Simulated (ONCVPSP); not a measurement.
# PBEsol ONCV dataset for gallium, scalar-relativistic all-electron reference.

ONCVPSP 4.0.1 was run on this input:

```
# ATOM AND REFERENCE CONFIGURATION
# atsym  z   nc   nv     iexc    psfile
  Ga 31.00    4    4  -116133      upf
#
#   n    l    f
    1    0    2.00
    2    0    2.00
    2    1    6.00
    3    0    2.00
    3    1    6.00
    3    2   10.00
    4    0    2.00
    4    1    1.00
#
# PSEUDOPOTENTIAL AND OPTIMIZATION
# lmax
    2
#
#   l,   rc,      ep,       ncon, nbas, qcut
    0    1.50    0.00    4    9    3.50
    1    1.15    0.00    4    7   11.40
    2    0.95    0.00    4    9   16.20
#
# LOCAL POTENTIAL
# lloc, lpopt,  rc(5),   dvloc0
    4    2    0.65    0.00
#
# VANDERBILT-KLEINMAN-BYLANDER PROJECTORs
# l, nproj, debl
    0    1    3.30
    1    2    2.50
    2    1    2.40
#
# MODEL CORE CHARGE
# icmod, fcfact, rcfact
    3    5.25    1.45
#
# LOG DERIVATIVE ANALYSIS
# epsh1, epsh2, depsh
   -5.00    5.00    0.04
#
# OUTPUT GRID
# rlmax, drl
    6.00    0.01
#
# TEST CONFIGURATIONS
# ncnf
    4
# nvcnf
#   n    l    f
    4
    3    1    6.00
    3    2   10.00
    4    0    2.00
    4    1    0.00
#
    4
    3    1    6.00
    3    2   10.00
    4    0    1.00
    4    1    0.00
#
    4
    3    1    6.00
    3    2   10.00
    4    0    0.00
    4    1    0.00
#
    4
    3    1    6.00
    3    2    9.00
    4    0    0.00
    4    1    0.00
#
```

Command:

```bash
oncvpsp.x < Ga.dat > Ga.out
```

Output (shortened: citation, most of the input echo, consistency checks and plot data are left out):

```
ONCVPSP  (Optimized Norm-Conservinng Vanderbilt PSeudopotential)
scalar-relativistic version 4.0.1

#   n    l    f        energy (Ha)
    1    0    2.00    -3.7561965E+02
    2    0    2.00    -4.6348649E+01
    2    1    6.00    -4.0359209E+01
    3    0    2.00    -5.4307204E+00
    3    1    6.00    -3.6264969E+00
    3    2   10.00    -7.0419174E-01
    4    0    2.00    -3.2937413E-01
    4    1    1.00    -9.4479440E-02

Reference configufation results
  iterations    32
  all-electron total energy (Ha)   -1.94245904D+03

Begin loop to  construct optimized pseudo wave functions
and semi-local pseudopoentials for all angular momenta

Calculating optimized projector #   1

 for l=   0

    Fraction of norm inside rc  0.162239
    Optimizing pswf for qcut=   3.51 a_B^-1,  ecut=   6.15 Ha
    Residual kinetic energy error=  2.47D-03 Ha

    Energy error per electron        Cutoff
         Ha          eV             Ha
         0.01000     0.27211        4.61
         0.00100     0.02721        7.73
         0.00010     0.00272       28.55
         0.00001     0.00027       74.28

Calculating optimized projector #   1

 for l=   1

    Fraction of norm inside rc  0.939318
    Optimizing pswf for qcut=  11.41 a_B^-1,  ecut=  65.06 Ha
    Residual kinetic energy error=  6.79D-06 Ha

    Energy error per electron        Cutoff
         Ha          eV             Ha
         0.01000     0.27211       40.52
         0.00100     0.02721       50.14
         0.00010     0.00272       57.32
         0.00001     0.00027       64.30

Calculating optimized projector #   2

 for l=   1

    Fraction of norm inside rc  0.019721
    Optimizing pswf for qcut=  11.41 a_B^-1,  ecut=  65.06 Ha
    Residual kinetic energy error=  6.62D-07 Ha

    Energy error per electron        Cutoff
         Ha          eV             Ha
         0.01000     0.27211       26.20
         0.00100     0.02721       38.55
         0.00010     0.00272       48.90
         0.00001     0.00027       57.12

Calculating optimized projector #   1

 for l=   2

    Fraction of norm inside rc  0.711359
    Optimizing pswf for qcut=  16.18 a_B^-1,  ecut= 130.92 Ha
    Residual kinetic energy error=  7.55D-06 Ha

    Energy error per electron        Cutoff
         Ha          eV             Ha
         0.01000     0.27211       90.93
         0.00100     0.02721      106.21
         0.00010     0.00272      118.26
         0.00001     0.00027      129.51

Construct Vanderbilt / Kleinmman-Bylander projectors

B matrix Hermiticity error, ll=   1
   1   2    3.1692E-04

  Orthonormal projector coefficients  1.1917E+01  2.1223E+00

Model core correction analysis
  based on d2Exc/dn_idn_j

d2excae - all-electron derivatives

   -4.022427D-02   -3.200092D-02   -2.684388D-03   -1.029348D-03
   -3.200109D-02   -3.043060D-02   -6.147932D-03   -2.484510D-03
   -2.684272D-03   -6.147153D-03   -3.283828D-02   -2.472083D-02
   -1.029343D-03   -2.484224D-03   -2.471605D-02   -2.958694D-02

d2excps - pseudofunction derivatives with no core correction

   -4.543906D-02   -3.895564D-02   -2.256968D-03   -1.163765D-03
   -3.895584D-02   -3.542382D-02   -6.019564D-03   -2.651097D-03
   -2.256843D-03   -6.018768D-03   -3.294487D-02   -2.470093D-02
   -1.163766D-03   -2.650816D-03   -2.469621D-02   -2.959397D-02

rms 2nd derivative error    3.055374E-03

rmatch, rhocmatch    0.3294   95.7510

Teter function model core charge with specified parameters

d2excps - pseudofunction derivatives with core correction

   -4.148075D-02   -3.612856D-02   -2.243204D-03   -1.020736D-03
   -3.612871D-02   -3.318956D-02   -6.010084D-03   -2.551282D-03
   -2.243079D-03   -6.009288D-03   -3.294486D-02   -2.470036D-02
   -1.020730D-03   -2.550998D-03   -2.469563D-02   -2.958891D-02

rms 2nd derivative error    1.652909E-03

Pseudoatom total energy -200.356872

Diagnostic tests using Vanderbilt-Kleinman-Bylander pseudopotentials
  1 or more projectors used as specified by nproj input data

   l    rcore       rmatch      e in        delta e   norm test  slope test

   0   1.5050309   1.5507269  -0.3293741   0.0000004   1.0000039   0.9999966

   1   1.1567361   1.1918571  -3.6264969   0.0001940   1.0001630   1.0002026
   1   1.1567361   1.1918571  -0.0944794   0.0000153   1.0002126   1.0000863

   2   0.9552101   0.9842123  -0.7041917  -0.0000113   0.9999982   1.0000197

 Testing for bound ghosts
   n   l    E NL Schr. Eq   E Basis Diag.   E Cutoff

       0                       -6.399589    114.57  WARNING - GHOST(-)
   1   0       -0.329374       -0.298866    114.57

   2   1       -3.626303       -3.626285    167.40
   3   1       -0.094464        0.198553    167.40

   3   2       -0.704203       -0.695266    377.53

 Testing for highly-localized positive-energy ghosts
       l    <radius>/rc     E Basis Diag.   E Cutoff

Test configuration 0

   n   l     f        eae           eps        diff
   1   0  2.0000 -375.61965393
   2   0  2.0000  -46.34864928
   2   1  6.0000  -40.35920948
   3   0  2.0000   -5.43072042
   3   1  6.0000   -3.62649692   -3.62630294    1.94D-04
   3   2 10.0000   -0.70419174   -0.70420303   -1.13D-05
   4   0  2.0000   -0.32937413   -0.32937370    4.24D-07
   4   1  1.0000   -0.09447944   -0.09446412    1.53D-05

    Total energies and differences
      AE_ref= -1.94245904D+03  AE_tst= -1.94245904D+03  dif=  0.00D+00
      PS_ref= -2.00356872D+02  PS_tst= -2.00356872D+02  dif=  1.31D-12
      PSP excitation error= -1.31D-12

Test configuration 1

   n   l     f        eae           eps        diff
   1   0  2.0000 -375.92733777
   2   0  2.0000  -46.65355864
   2   1  6.0000  -40.66447422
   3   0  2.0000   -5.73608184
   3   1  6.0000   -3.93199529   -3.93234931   -3.54D-04
   3   2 10.0000   -1.00907077   -1.00955665   -4.86D-04
   4   0  2.0000   -0.60131681   -0.60117221    1.45D-04

    Total energies and differences
      AE_ref= -1.94245904D+03  AE_tst= -1.94225032D+03  dif=  2.09D-01
      PS_ref= -2.00356872D+02  PS_tst= -2.00148165D+02  dif=  2.09D-01
      PSP excitation error=  2.00D-05

Test configuration 2

   n   l     f        eae           eps        diff
   1   0  2.0000 -376.37605627
   2   0  2.0000  -47.09223196
   2   1  6.0000  -41.10399110
   3   0  2.0000   -6.17882276
   3   1  6.0000   -4.37474556   -4.37096848    3.78D-03
   3   2 10.0000   -1.44746884   -1.44492628    2.54D-03
   4   0  1.0000   -0.95668758   -0.95710649   -4.19D-04

    Total energies and differences
      AE_ref= -1.94245904D+03  AE_tst= -1.94147356D+03  dif=  9.85D-01
      PS_ref= -2.00356872D+02  PS_tst= -1.99371252D+02  dif=  9.86D-01
      PSP excitation error= -1.39D-04

Test configuration 3

psatom: WARNING lschvkbb convergence error n,l,iter=   3   1   4
ea(ii),et,emin,emax -1.028403E-01 -1.131243E-01 -1.131243E-01 -1.131243E-01
run_config: WARNING for fully non-local PS atom, stg. 1
 WARNING no output for configuration 4

Test configuration 4

psatom: WARNING lschvkbb convergence error n,l,iter=   3   1   3
ea(ii),et,emin,emax -9.446412E-02 -1.039105E-01 -1.039105E-01 -1.039105E-01
run_config: WARNING for fully non-local PS atom, stg. 1
 WARNING no output for configuration 5
```

Note: ghosts flagged at negative energy: s at -174.1 eV; no localised positive-energy state flagged. A true bound ghost makes a file unfit for plane-wave use.

The run took about 3 s on one core of a shared server CPU.
